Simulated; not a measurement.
# Strength of the C–C bond: C5H8O2 → C3H5 + C2H3O2

Species: C5H8O2 (methyl cyclopropanecarboxylate) `COC(=O)C1CC1`, singlet; C3H5 (cyclopropyl) `[CH]1CC1`, doublet; C2H3O2 `CO[C]=O`, doublet. 

Shapes, held fixed at every level: PBE0-D4/def2-TZVP. Flexible molecules stand in one conformer, not always the lowest. Programs: an electronic-structure code. The zero-point and thermal change to 298 K, harmonic and unscaled (PBE0-D4/def2-TZVP), is -19.3 kJ/mol.

```json
{"level": "r2SCAN-D4/def2-TZVPP", "kind": "meta-GGA", "ΔH(298 K) (kJ/mol)": "+401.8", "less CCSD(T)/CBS estimate": "-35.8"}
{"level": "B3LYP-D4/def2-TZVPP", "kind": "global hybrid", "ΔH(298 K) (kJ/mol)": "+409.4", "less CCSD(T)/CBS estimate": "-28.2"}
{"level": "PBE0-D4/def2-TZVPP", "kind": "global hybrid", "ΔH(298 K) (kJ/mol)": "+422.6", "less CCSD(T)/CBS estimate": "-15.0"}
{"level": "r2SCAN0-D4/def2-TZVPP", "kind": "global hybrid", "ΔH(298 K) (kJ/mol)": "+406.7", "less CCSD(T)/CBS estimate": "-30.9"}
{"level": "MP2/def2-SVP", "kind": "perturbation theory", "ΔH(298 K) (kJ/mol)": "+450.4", "less CCSD(T)/CBS estimate": "+12.8"}
{"level": "CCSD(T)/def2-SVP", "kind": "coupled cluster or CI", "ΔH(298 K) (kJ/mol)": "+430.7", "less CCSD(T)/CBS estimate": "-6.9"}
{"level": "CCSD(T)/CBS estimate", "kind": "coupled cluster or CI", "ΔH(298 K) (kJ/mol)": "+437.6", "less CCSD(T)/CBS estimate": "0.0"}
```

The highest level, CCSD(T)/CBS estimate, gives ΔH(298 K) = +437.6 kJ/mol; the levels span +401.8 to +450.4. The column of differences is taken from that level and isn't an error. No measured value is set beside it here. Open shells run unrestricted unless RO is named. The CBS estimate extrapolates MP2 from def2-TZVPP and def2-QZVPP and adds CCSD(T) − MP2 in the triple-zeta set, cores frozen.

Run times: 18 of the runs behind this (inputs of 7 to 15 atoms) took 1.7 s to 4.7 min of wall time each (median 4.2 s), on 2 threads of AMD EPYC 7R13 (where recorded), plus one NVIDIA H100 GPU for 6 of the runs. Some hosts and some GPUs were shared, and the program was a development build.
